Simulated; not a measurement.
C3H8OSi, SMILES `C[Si]1(C)CO1`, relaxed with RKS PBE0-D4/def2-TZVP in the Gaussian-basis code of the program from a PBE-D4/def2-SVP geometry. The force threshold is 0.005 eV/Å; the program also tests the step.

The species carries charge 0 and has multiplicity 1.

Start:

```xyz
13

C    -1.447   -0.591   -0.922
Si    0.031    0.130   -0.023
C     1.480   -1.039    0.195
C    -0.113    1.672    0.961
O     0.426    1.750   -0.416
H    -1.866   -1.461   -0.376
H    -1.166   -0.936   -1.939
H    -2.240    0.176   -1.023
H     1.192   -1.929    0.792
H     2.313   -0.523    0.709
H     1.848   -1.399   -0.789
H     0.623    1.948    1.744
H    -1.081    2.200    1.088
```

| step | energy (eV) | largest force (eV/Å) | largest move (Å) |
| --- | --- | --- | --- |
| 1 | -13159.5154 | 0.876 | 0.000 |
| 2 | -13159.5843 | 0.553 | 0.027 |
| 3 | -13159.6027 | 0.132 | 0.021 |
| 4 | -13159.6035 | 0.084 | 0.007 |
| 5 (rejected) | -13159.6032 | 0.139 | 0.008 |
| 6 | -13159.6038 | 0.004 | 0.004 |
| 7 | -13159.6038 | 0.005 | 0.005 |
| 8 (rejected) | -13159.6038 | 0.021 | 0.007 |
| 9 | -13159.6039 | 0.013 | 0.004 |
| 10 | -13159.6039 | 0.002 | 0.003 |

End:

```xyz
13

C    -1.422   -0.587   -0.909
Si    0.034    0.152   -0.029
C     1.452   -1.024    0.189
C    -0.117    1.651    0.966
O     0.420    1.722   -0.413
H    -1.810   -1.454   -0.368
H    -1.138   -0.921   -1.911
H    -2.223    0.149   -1.006
H     1.148   -1.904    0.762
H     2.276   -0.537    0.711
H     1.817   -1.371   -0.782
H     0.621    1.934    1.715
H    -1.057    2.190    1.074
```

It took 59 s on 4 threads of an Arm Neoverse N1 on a shared host, with 0.56 GiB of host memory at the peak.
